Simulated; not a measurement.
The numbers below are computed, except where a source is named.
Q: These are the eigenvalues of the occupied orbitals of an atom or ion with whole-number occupations (eV). Code: a radial shooting solver on a logarithmic mesh with Libxc functionals. Model: Dirac Kohn-Sham, LDA (Slater exchange, Perdew-Wang correlation), spin-unpolarised, spherical densities, finite nucleus; Fermi nuclear charge, rms radius of each element as measured or else 0.836 A^(1/3) + 0.57 fm.

1s1/2: -158453.8
2s1/2: -35103.76
2p1/2: -34249.03
2p3/2: -27384.43
3s1/2: -12708.19
3p1/2: -12320.85
3p3/2: -10616.64
3d3/2: -10033.51
3d5/2: -9706.278
4s1/2: -6365.593

Which element is it, and in what charge state? The configuration may be excited. Open shells, if any, are shared by 2j + 1.

A: Z = 103, lawrencium, charge +74: Lr74+ in [Ar] 3d10 4s1. The list shows which subshells hold electrons but not how many an open one holds; the 1s level, -5823.1 hartree, gives Z - s = 107.9 by -(Z - s)^2/2, which with screening and relativity narrows Z to a few neighbours, and the depths of the outer levels then fix element, charge and occupations together.

Timing: the calculation behind this took 0.11 s on one thread (processor not recorded).
